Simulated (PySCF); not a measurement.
# AtSe at BP86

Computed with BP86; basis At cc-pVDZ-PP with ECP60, Se cc-pVDZ-PP with ECP10; scalar-relativistic core potentials; PySCF 2.14.

```json
{
 "state": "²Π (doublet), unpaired electrons π ↑",
 "bond length": "4.897 bohr",
 "harmonic wavenumber": "229 cm⁻¹",
 "force constant": "1.79 mdyn/Å",
 "rotational constant Be": "0.04337 cm⁻¹",
 "anharmonicity ωexe": "0.521 cm⁻¹",
 "vibration–rotation constant αe": "0.000126 cm⁻¹",
 "well depth De to At + Se": "2.31 eV",
 "dissociation energy D0": "2.30 eV",
 "bond order (Mayer)": "1.38",
 "dipole moment (positive dipole means At(−)Se(+))": "-1.22 D"
}
```

Spin–orbit coupling is left out, which matters for elements this heavy, above all for dissociation energies. The state was picked by a PBE0 search and need not be the measured ground state.
